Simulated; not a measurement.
Consider the redistribution: `[CH3][SbH][SH]` + `NCBF` → `[CH3][SbH][CH2]N` + `FBS`.

Calculated with an electronic-structure code (gas phase, PBE0-D4/def2-TZVP geometries, no zero-point term in ΔE). CCSD(T)/CBS is the MP2 limit (def2-TZVPP, def2-QZVPP) plus CCSD(T) − MP2 in def2-TZVPP, frozen cores. This one scheme is used for every species. Functionals use def2-TZVPP. B3LYP here is the variant with VWN-RPA as its local correlation; programs differ in this. def2 core potentials past Kr. For Sb outer-core shells are correlated without core-valence functions, which leaves a few kJ/mol of doubt a bond. Each species was taken in one conformer, which may not be the lowest.

```json
{"level": "PBE-D4", "ΔE (kJ/mol)": "-4.9", "difference from CCSD(T)/CBS": "-5.1"}
{"level": "r2SCAN-D4", "ΔE (kJ/mol)": "-2.5", "difference from CCSD(T)/CBS": "-2.7"}
{"level": "B3LYP-D4", "ΔE (kJ/mol)": "2.8", "difference from CCSD(T)/CBS": "2.6"}
{"level": "ωB97X-V", "ΔE (kJ/mol)": "5.3", "difference from CCSD(T)/CBS": "5.1"}
{"level": "ωB97M-V", "ΔE (kJ/mol)": "5.2", "difference from CCSD(T)/CBS": "5.0"}
{"level": "PBE", "ΔE (kJ/mol)": "-2.8", "difference from CCSD(T)/CBS": "-3.0"}
{"level": "B3LYP", "ΔE (kJ/mol)": "5.9", "difference from CCSD(T)/CBS": "5.7"}
{"level": "HF/def2-TZVPP", "ΔE (kJ/mol)": "22.1", "difference from CCSD(T)/CBS": "21.9"}
{"level": "CCSD/def2-TZVPP", "ΔE (kJ/mol)": "-0.8", "difference from CCSD(T)/CBS": "-1.0"}
{"level": "CCSD(T)/def2-TZVPP", "ΔE (kJ/mol)": "-5.7", "difference from CCSD(T)/CBS": "-5.9"}
{"level": "HF/def2-QZVPP", "ΔE (kJ/mol)": "23.8", "difference from CCSD(T)/CBS": "23.6"}
{"level": "MP2/def2-QZVPP", "ΔE (kJ/mol)": "-3.8", "difference from CCSD(T)/CBS": "-4.0"}
{"level": "SCS-MP2/def2-QZVPP", "ΔE (kJ/mol)": "0.3", "difference from CCSD(T)/CBS": "0.1"}
{"level": "HF/CBS(def2)", "ΔE (kJ/mol)": "24.1", "difference from CCSD(T)/CBS": "23.9"}
{"level": "MP2/CBS(def2)", "ΔE (kJ/mol)": "-1.8", "difference from CCSD(T)/CBS": "-2.0"}
{"level": "CCSD/CBS(def2)", "ΔE (kJ/mol)": "5.2", "difference from CCSD(T)/CBS": "5.0"}
{"level": "CCSD(T)/CBS", "ΔE (kJ/mol)": "0.2", "difference from CCSD(T)/CBS": "0"}
```

Largest T1 diagnostic among the species: 0.014.

The D4 term adds −3.2 kJ/mol with B3LYP and −1.8 kJ/mol with PBE0; it sums over pairs of atoms, weighted by their polarisabilities, and B3LYP, whose exchange is more repulsive, gets the larger term. In def2-TZVPP, CCSD(T) changes the Hartree–Fock value by −27.8 kJ/mol (the triples alone add −5.0 kJ/mol) and MP2 changes it by −29.9 kJ/mol.

CCSD(T)/CBS has its own doubt, a few kJ/mol and more with outer-core shells, so smaller differences from it don't rank the levels.

Wall-clock times of runs on species here (5 to 12 atoms): PBE-D4/def2-TZVPP single point (4 runs), 0.7 to 2.9 s each on 2 to 4 threads; B3LYP-D4/def2-TZVPP single point (4 runs), 0.9 to 5.5 s each on 2 to 4 threads; wB97X-V/def2-TZVPP single point (4 runs), 1.8 to 11 s each on 2 to 4 threads; MP2/def2-QZVPP single point (3 runs), 19 to 29 s each on 2 to 4 threads; CCSD(T)/def2-TZVPP single point (4 runs), 4.3 s to 4.7 min each on 2 to 4 threads; CCSD(T)/def2-QZVPP single point, 3.1 min on 2 threads. The processor was Arm Neoverse V1 (where recorded). Some hosts were shared with other jobs. The program was a development build.
